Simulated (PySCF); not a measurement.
Zero-point energy (kcal/mol) of eight silicon and germanium compounds: PBE-D3(BJ) beside B3LYP-D3(BJ), computed with PySCF for isolated molecules in the bases named; differences from unrounded values. The eight are the first of their class met in an unordered collection, after screening for sound electronic states; none was chosen by its value. Each level has its own optimised geometry.

```
molecule                                                                                                 basis  B3LYP-D3(BJ)  PBE-D3(BJ)  difference
----------------------------------------------------------------------------------------------------  --------  ------------  ----------  ----------
C4H10OSi, SMILES C[C@@]1([SiH3])CCO1                                                                  def2-SVP         80.87       78.53       -2.34
C₂H₃Cl₂FSi, SMILES FC([SiH3])=C(Cl)Cl                                                                 def2-SVP         25.79       24.96       -0.83
CH3ClF2OSi, SMILES OC[Si](F)(F)Cl                                                                     def2-SVP         31.57       30.68       -0.89
CH3Cl2NSi2, SMILES C1=N[Si]([SiH2]1)(Cl)Cl                                                            def2-SVP         26.02       25.09       -0.92
C4H7ClSi, SMILES [SiH2](C)C=C=CCl                                                                     def2-SVP         57.26       55.68       -1.58
C2H10O2Si2, SMILES CC([SiH2]O)[SiH2]O                                                                 def2-SVP         73.95       71.87       -2.08
CH₆OSi₂, SMILES CO[Si][SiH3] (connectivity only; charge and spin as stated), neutral, multiplicity 1  def2-SVP         41.66       40.37       -1.29
CH6ClFOSi2, SMILES [Si@@H](F)([C@H](O)[SiH3])Cl                                                       def2-SVP         44.29       42.85       -1.44
```

PBE-D3(BJ) lies below B3LYP-D3(BJ) in 8 and above it in 0 of the eight; the mean signed difference is -1.42 and the largest -2.34 kcal/mol.
